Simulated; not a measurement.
Born–Oppenheimer molecular dynamics of FGaH₂ (4 atoms, charge 0, multiplicity 1). It starts from a relaxed structure.

The calculation used an electronic-structure code, RKS r2SCAN-D4/def2-SVP.

```json
{
  "ensemble": "NVE (velocity Verlet)",
  "time step": "2 fs",
  "steps asked": "40",
  "starting velocities drawn for": "100 K",
  "seed": "67554"
}
```

Frames 4 fs apart, positions in Å, forces in eV/Å.

Velocities at 0.0 fs (Å/ps):

```
F -1.14 -1.20 2.25
Ga 0.13 0.44 -0.34
H 6.34 -4.41 -4.73
H 5.94 -3.47 -14.01
```

```xyz
4
Properties=species:S:1:pos:R:3:forces:R:3 time_fs=0.0 energy_less_start_eV=0.000 T=100
F -0.553 -0.497 1.445 0.00 0.00 -0.01
Ga 0.058 0.023 -0.119 0.00 0.00 0.01
H -0.882 -0.329 -1.304 0.00 0.00 0.00
H 1.432 0.743 -0.043 0.00 0.00 0.00
4
Properties=species:S:1:pos:R:3:forces:R:3 time_fs=4.0 energy_less_start_eV=0.007 T=74
F -0.558 -0.501 1.454 0.14 0.15 -0.32
Ga 0.059 0.024 -0.120 0.02 -0.14 0.17
H -0.858 -0.346 -1.322 -0.04 0.02 0.06
H 1.453 0.728 -0.097 -0.12 -0.03 0.09
4
Properties=species:S:1:pos:R:3:forces:R:3 time_fs=8.0 energy_less_start_eV=0.019 T=27
F -0.561 -0.505 1.460 0.24 0.25 -0.52
Ga 0.059 0.026 -0.121 -0.09 -0.32 0.28
H -0.840 -0.361 -1.331 -0.09 0.03 0.08
H 1.457 0.711 -0.138 -0.06 0.04 0.16
4
Properties=species:S:1:pos:R:3:forces:R:3 time_fs=12.0 energy_less_start_eV=0.026 T=2
F -0.562 -0.506 1.462 0.27 0.29 -0.59
Ga 0.060 0.026 -0.121 -0.21 -0.43 0.34
H -0.835 -0.371 -1.329 -0.12 0.03 0.06
H 1.453 0.699 -0.154 0.06 0.11 0.19
4
Properties=species:S:1:pos:R:3:forces:R:3 time_fs=16.0 energy_less_start_eV=0.019 T=27
F -0.561 -0.506 1.459 0.24 0.26 -0.50
Ga 0.060 0.026 -0.121 -0.14 -0.38 0.29
H -0.848 -0.376 -1.317 -0.09 0.05 0.05
H 1.457 0.703 -0.142 -0.01 0.07 0.16
4
Properties=species:S:1:pos:R:3:forces:R:3 time_fs=20.0 energy_less_start_eV=0.008 T=70
F -0.559 -0.503 1.452 0.16 0.17 -0.27
Ga 0.059 0.025 -0.120 -0.01 -0.22 0.16
H -0.875 -0.374 -1.299 -0.02 0.06 0.02
H 1.458 0.718 -0.106 -0.13 -0.01 0.09
4
Properties=species:S:1:pos:R:3:forces:R:3 time_fs=24.0 energy_less_start_eV=0.002 T=92
F -0.555 -0.498 1.443 0.03 0.03 0.05
Ga 0.059 0.024 -0.118 -0.02 -0.08 -0.02
H -0.904 -0.363 -1.276 0.04 0.05 -0.03
H 1.442 0.732 -0.057 -0.05 0.00 0.00
4
Properties=species:S:1:pos:R:3:forces:R:3 time_fs=28.0 energy_less_start_eV=0.008 T=69
F -0.551 -0.494 1.435 -0.11 -0.12 0.37
Ga 0.059 0.022 -0.117 -0.06 0.06 -0.20
H -0.927 -0.344 -1.259 0.07 0.03 -0.09
H 1.419 0.748 -0.009 0.10 0.04 -0.08
4
Properties=species:S:1:pos:R:3:forces:R:3 time_fs=32.0 energy_less_start_eV=0.018 T=30
F -0.547 -0.490 1.429 -0.22 -0.24 0.60
Ga 0.058 0.020 -0.116 0.06 0.26 -0.34
H -0.939 -0.321 -1.255 0.10 0.00 -0.11
H 1.408 0.768 0.028 0.06 -0.02 -0.14
4
Properties=species:S:1:pos:R:3:forces:R:3 time_fs=36.0 energy_less_start_eV=0.022 T=16
F -0.546 -0.489 1.428 -0.26 -0.29 0.64
Ga 0.058 0.019 -0.116 0.17 0.41 -0.39
H -0.935 -0.298 -1.267 0.12 -0.03 -0.08
H 1.407 0.785 0.043 -0.04 -0.10 -0.17
4
Properties=species:S:1:pos:R:3:forces:R:3 time_fs=40.0 energy_less_start_eV=0.015 T=41
F -0.546 -0.489 1.433 -0.22 -0.25 0.47
Ga 0.057 0.019 -0.117 0.10 0.38 -0.32
H -0.914 -0.279 -1.292 0.09 -0.06 -0.03
H 1.401 0.789 0.033 0.03 -0.08 -0.13
4
Properties=species:S:1:pos:R:3:forces:R:3 time_fs=44.0 energy_less_start_eV=0.007 T=72
F -0.548 -0.492 1.441 -0.12 -0.15 0.17
Ga 0.058 0.020 -0.118 -0.02 0.24 -0.13
H -0.881 -0.269 -1.321 0.01 -0.09 0.01
H 1.400 0.781 0.003 0.13 -0.01 -0.05
```

Of the whole run (80 fs, mean temperature of the second half 51 K): The conserved energy stayed within 0.12 meV per atom of its start (net change 0.085 meV per atom), so the integration is sound. The temperature averaged 0.51 of the 100 K drawn at the start: a run that starts near a minimum puts about half its kinetic energy into the potential. A step of 2 fs is long for free X–H stretches (periods near 10 fs) and can bias their spread and the temperature. A run of 0.08 ps of so small a system gives no equilibrium averages.

Time of the run: 22 s on 1 thread of Intel(R) Xeon(R) 6975P-C (Granite Rapids), on a shared host, peak memory 0.22 GiB.
